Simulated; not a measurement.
HF₂O, charge +1, singlet, at a GFN2-xTB geometry; WB97X/6-31G**.

The program was given this input:
Input:
```yaml
crystal:
  periodic: [false, false, false]
  atoms:
    - {symbol: F, position_ang: [-0.02102198, 1.09099780, -0.29497178]}
    - {symbol: O, position_ang: [0.15918872, 0.00284033, 0.49466221]}
    - {symbol: F, position_ang: [-0.05000597, -1.09574117, -0.27308818]}
    - {symbol: H, position_ang: [-0.63425824, 0.01996772, 1.15524200]}
basis:
  gaussian:
    orbitals: 6-31G__.json
hamiltonian:
  xc: {name: wB97X}
total_charge: 1
accuracy: high
```
The basis file holds 6-31G** in the JSON format of the Basis Set Exchange.

The log (banner, timings and long lists left out):

```
Functional definition: wB97X
991 factors; integrals over basis functions are off by at most 2.9e-9 eV
189 factors; integrals over basis functions are off by at most 1.6e-9 eV
mean field evaluation 1: about -7473.0606 eV, gradient 5.0e1 eV
mean field evaluation 2: about -7471.3407 eV, gradient 6.4e1 eV
mean field evaluation 4: about -7476.9592 eV, gradient 1.7e0 eV
mean field evaluation 8: about -7476.9602 eV, gradient 9.2e-2 eV
mean field evaluation 16: about -7476.9603 eV, gradient 4.5e-5 eV
mean field -7476.96032074 eV, -274.7732237216 hartree, gradient 6.8e-8 eV, S^2 0.000000; 0 other end points of the search recorded, 0 dependent functions left out
reference -7476.96031989 eV, -274.7732236900 hartree; 13, 13 occupied and 37, 37 virtual orbitals, 991 factors
Total energy: -7476.96031989 eV, -274.7732236900 hartree
```
